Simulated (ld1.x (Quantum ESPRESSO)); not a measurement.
**Building the ultrasoft potential for Am (Z = 95) (LDA (PZ), scalar-relativistic).**

```json
{"Element": "Am (Z = 95)", "Generator": "ld1.x (Quantum ESPRESSO) 7.5", "Type": "ultrasoft", "Functional": "LDA (PZ)", "Relativity": "scalar-relativistic", "Frozen core": "[Rn]", "Valence charge": "9", "Reference configuration": "5f7 6d0 7s2 7p0", "Partial waves": "7s (bound): rcut 2.60, rcutus 3.40 bohr; 7s channel at 5 Ry: rcut 2.60, rcutus 3.40 bohr; 7p (bound, empty): rcut 3.10, rcutus 3.80 bohr; 7p channel at 0.45 Ry: rcut 3.10, rcutus 3.80 bohr; 6d (bound, empty): rcut 2.15, rcutus 2.85 bohr; 6d channel at 1.4 Ry: rcut 2.15, rcutus 2.85 bohr; 5f (bound): rcut 1.80, rcutus 1.90 bohr; 5f channel at 1 Ry: rcut 1.80, rcutus 1.90 bohr", "Local potential": "all-electron potential smoothed inside 1.95 bohr (lloc = -2)", "Core correction": "a·sin(br)/r model core, default radius (core density twice the valence density)", "Augmentation charge": "PSQ, radius 1.95 bohr"}
```

All-electron outer shells of the reference configuration (LDA (PZ), scalar-relativistic, ld1.x):

```tsv
shell	level (eV)	outermost node (bohr)	outermost maximum (bohr)
6s	-51.07	0.73	1.26
6p	-23.03	0.83	1.52
7s	-4.07	1.66	3.39
5f	-2.68	0.41	0.96
6d	-1.35	1.01	2.45
7p	-1.00	2.15	5.12
```

Question: Does this generation succeed?

Answer: No. ld1.x (Quantum ESPRESSO) 7.5 stopped with "find_q: problem finding q": no Bessel wave vectors were found that match the logarithmic derivative at the chosen radius.

The calculation behind this lasted 0.24 s of wall time on one thread (processor not recorded).
